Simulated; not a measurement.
Problem. No54+, configuration [Kr] 4d10 4f2. Calculated with a radial shooting solver on a logarithmic mesh with Libxc functionals: scalar-relativistic Kohn-Sham, SCAN, spin-polarised, spherical densities, finite nucleus; open shells are filled with parallel spins first (spin-orbit coupling, left out, can overturn this in heavy ions); meta-GGA in the generalised Kohn-Sham scheme; Fermi nuclear charge, rms radius 5.9 fm (estimated from 0.836 A^(1/3) + 0.57 fm). Some entries of the table are withheld. Estimate them.

| orbital | occ. | eigenvalue (hartree) | <r^2> (bohr^2) | <r> (bohr) |
|---|---|---|---|---|
| 1s down | 1 | -5616.048 | 0.0001927 | 0.01161 |
| 1s up | 1 | -5616.047 | 0.0001927 | 0.01161 |
| 2s up | 1 | -1176.318 | 0.002835 | 0.04867 |
| 2s down | 1 | -1176.307 | 0.002835 | 0.04867 |
| 2p up | 3 | -956.6267 | 0.002705 | 0.04690 |
| 2p down | 3 | -956.6158 | 0.002705 | 0.04690 |
| 3s up | 1 | -379.7048 | 0.01800 | 0.1253 |
| 3s down | 1 | -379.5247 | 0.01799 | 0.1252 |
| 3p up | 3 | -319.5723 | 0.02013 | 0.1317 |
| 3p down | 3 | -319.3592 | 0.02011 | 0.1316 |
| 3d up | 5 | -276.0980 | 0.01688 | 0.1204 |
| 3d down | 5 | -275.9234 | 0.01686 | 0.1203 |
| 4s up | 1 | -165.7934 | 0.07458 | 0.2573 |
| 4s down | 1 | -165.5199 | 0.07468 | 0.2575 |
| 4p up | 3 | -144.6349 | 0.08625 | (1) |
| 4p down | 3 | -144.3929 | 0.08639 | (2) |
| 4d up | 5 | -127.4155 | 0.08780 | 0.2770 |
| 4d down | 5 | -127.1607 | 0.08797 | 0.2773 |
| 4f up | 2 | (3) | 0.07354 | (4) |

Solution. 
(1) 4p up <r> (bohr): 0.2759
(2) 4p down <r> (bohr): 0.2762
(3) 4f up eigenvalue (hartree): -112.3752
(4) 4f up <r> (bohr): 0.2549

Timing: the calculation behind this needed 0.19 s of wall time on one thread (processor not recorded).
